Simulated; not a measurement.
Reactions of CH7AsSi, SMILES `[SiH3]C[AsH2]`.

Program: an electronic-structure code. Geometries: PBE0-D4/def2-TZVP. ΔE: electronic, gas phase. CCSD(T)/CBS is the MP2 limit (def2-TZVPP, def2-QZVPP) plus CCSD(T) − MP2 in def2-TZVPP, frozen cores. This one scheme is used for every species. Functionals use def2-TZVPP. For As, Ga, Ge outer-core shells are correlated without core-valence functions, which leaves a few kJ/mol of doubt a bond. Scalar relativity is left out up to krypton. Each species was taken in one conformer, which may not be the lowest.

| reaction | B2PLYP (eV) | CCSD/CBS(def2) (eV) | ωB97X-V (eV) | r2SCAN-D4 (eV) | CCSD(T)/CBS(def2) (eV) |
| --- | --- | --- | --- | --- | --- |
| `[SiH3]C[AsH2]` + SiH₄ → `[SiH3][AsH2]` + `C[SiH3]` | -0.61 | -0.60 | -0.60 | -0.67 | -0.59 |
| `[SiH3]C[AsH2]` + `[F][GeH2][O][SiH3]` → `[SiH3]O[AsH2]` + `[F][GeH2][CH2][SiH3]` | 0.57 | 0.58 | 0.54 | 0.57 | 0.58 |
| `[SiH3]C[AsH2]` + `CCSC` → `C[AsH]C[SiH3]` + `CCS` | -0.20 | -0.20 | -0.17 | -0.17 | -0.20 |
| `[SiH3]C[AsH2]` + H–F → `FC[SiH3]` + arsine | 0.80 | 0.94 | 0.76 | 0.80 | 0.97 |
| `[SiH3]C[AsH2]` + `BCS` → `BCSC[SiH3]` + arsine | 0.19 | 0.19 | 0.16 | 0.15 | 0.18 |
| `[SiH3]C[AsH2]` + `[SiH3]CBS` → `[SiH3]CB[AsH2]` + `[SiH3]CS` | 1.07 | 1.02 | 1.03 | 1.06 | 1.03 |
| `[SiH3]C[AsH2]` + NH₃ → `N[AsH2]` + `C[SiH3]` | 0.08 | 0.16 | 0.09 | 0.12 | 0.18 |
| `[SiH3]C[AsH2]` + `[SiH3][GaH2]` → `[SiH3][AsH2]` + `[SiH3][CH2][GaH2]` | -0.45 | -0.48 | -0.43 | -0.47 | -0.48 |
| `[SiH3]C[AsH2]` + `C#COC[SiH3]` → `C#CO[SiH3]` + `[SiH3]CC[AsH2]` | -1.44 | -1.48 | -1.38 | -1.38 | -1.45 |
| `[SiH3]C[AsH2]` + dimethylamine → `CNC[AsH2]` + `C[SiH3]` | 0.00 | 0.02 | 0.01 | -0.01 | 0.02 |

Largest T1 diagnostic: 0.013, for `[SiH3][GaH2]`.

Wall times of runs on species here (2 to 14 atoms): PBE0-D4/def2-TZVPP single point (27 runs), 0.15 to 6 s each; wB97X-V/def2-TZVPP single point (27 runs), 0.4 to 13 s each; MP2/def2-QZVPP single point (22 runs), 6.5 to 45 s each; PBE0-D4/def2-TZVP vibrational analysis (23 runs), 1.2 s to 3.7 min each. They ran on 2 to 4 threads of various AMD EPYC, Arm Neoverse and Intel Xeon processors (where recorded). Some hosts were shared, and the program was a development build.
